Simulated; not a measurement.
Reactions of `CCC(C)CC`.

Computed with an electronic-structure code on PBE0-D4/def2-TZVP structures; ΔE is electronic, products minus reactants. CCSD(T)/CBS adds triple-zeta CCSD(T) − MP2 to the extrapolated MP2 energy (def2 sets, frozen cores). This one scheme is used for every species. Elements past krypton have def2 core potentials. For Br, Ge, In, Se outer-core shells are correlated without core-valence functions, which leaves a few kJ/mol of doubt a bond. Scalar relativity is left out up to krypton. One conformer a species, not always the lowest.

```csv
reaction,CCSD(T)/CBS(def2) (kJ/mol)
`CCC(C)CC` + `CCOC=O` → `CCOC(=O)C(C)CC` + `CC`,?
`CCC(C)CC` + `C=CC` → `C=C(C)C(CC)CC` + CH₄,-28
`CCC(C)CC` + `C#C[SiH](O)F` → `C#C[SiH](F)OC` + `CCC(C)C`,50
`CCC(C)CC` + H₂S → `CCC(C)CS` + CH₄,-5
`CCC(C)CC` + `OB(Cl)Cl` → `CCOB(Cl)Cl` + `CCCC`,35
`CCC(C)CC` + `[OH][In]([Cl])[Br]` → `C[O][In]([Cl])[Br]` + `CCC(C)C`,57
`CCC(C)CC` + `NCS` → `CCSCN` + `CCCC`,-9
`CCC(C)CC` + `NCN` → `CCNCN` + `CCCC`,26
`CCC(C)CC` + `FB(Cl)[SeH]` → `C[Se]B(F)Cl` + `CCCCC`,?
`CCC(C)CC` + `[BH2][GeH2][F]` → `C[BH][GeH2][F]` + `CCCCC`,?
```

Fill in the missing values. (An estimate is asked.)

Computed: `CCC(C)CC` + `CCOC=O` → `CCOC(=O)C(C)CC` + `CC`: -33.6 kJ/mol; `CCC(C)CC` + `FB(Cl)[SeH]` → `C[Se]B(F)Cl` + `CCCCC`: -0.4 kJ/mol; `CCC(C)CC` + `[BH2][GeH2][F]` → `C[BH][GeH2][F]` + `CCCCC`: -50.8 kJ/mol.

Largest T1 diagnostic: 0.014, for `CCOC=O`.

Wall times of runs on species here: PBE0-D4/def2-TZVP vibrational analysis (15 runs), 1.7 s to 3.2 min each. They ran on 2 to 4 threads of various AMD EPYC, Arm Neoverse and Intel Xeon processors (where recorded), plus one NVIDIA H100 GPU for one of the runs. Some shared hosts and GPUs; development build.
